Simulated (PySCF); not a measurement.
Molecule: SMILES [SiH2]([SiH2]C#C)[SiH2][SiH3], C2H10Si4.

Geometry (Å), atoms numbered from 1 in this order:
```xyz
16

C     2.634    0.613   -1.421
C     2.217    0.541   -0.279
Si    1.496    0.358    1.399
Si   -0.042   -1.412    1.273
Si   -1.248   -1.086   -0.710
Si   -1.979    1.141   -0.766
H     3.011    0.686   -2.425
H     2.585    0.122    2.393
H     0.777    1.619    1.756
H    -0.962   -1.366    2.454
H     0.674   -2.727    1.274
H    -2.418   -2.019   -0.785
H    -0.349   -1.353   -1.876
H    -2.797    1.429    0.454
H    -0.794    2.052   -0.773
H    -2.811    1.412   -1.979
```

Geometry PBE0-D3(BJ)/def2-SVP throughout; GIAO in PySCF 2.14, gas phase, one conformer, non-relativistic; equivalent atoms averaged; basis pcSseg-1.

For orientation, BP86 gives these absolute shieldings σ: C2 100.0, Si3 431.2, Si6 442.9, Si5 450.3, H8/H9 26.78, H14/H15/H16 27.50, H12/H13 27.52, H10/H11 27.64, H7 28.88 ppm.

A run gave: C2 94.1, Si3 422.8, Si6 438.8, Si5 444.9, H8/H9 26.14, H14/H15/H16 26.93, H12/H13 26.89, H10/H11 27.02, H7 28.56 ppm (absolute shieldings σ).

Task: Which functional was used in that run?
A. HF
B. CAM-B3LYP
C. OPBE
D. LDA

Result: D. H8/H9 tells them apart best: LDA gives 26.14, HF gives 27.68, OPBE gives 26.80, CAM-B3LYP gives 27.13 ppm.

Wall times with 16 atoms in the input: HF/pcSseg-1 NMR shielding, 13 s; LDA/pcSseg-1 NMR shielding, 26 s; BP86/pcSseg-1 NMR shielding, 29 s; OPBE/pcSseg-1 NMR shielding, 32 s; CAM-B3LYP/pcSseg-1 NMR shielding, 32 s. They ran on one thread (processor not recorded). The times give a sense of scale, and aren't a controlled comparison.
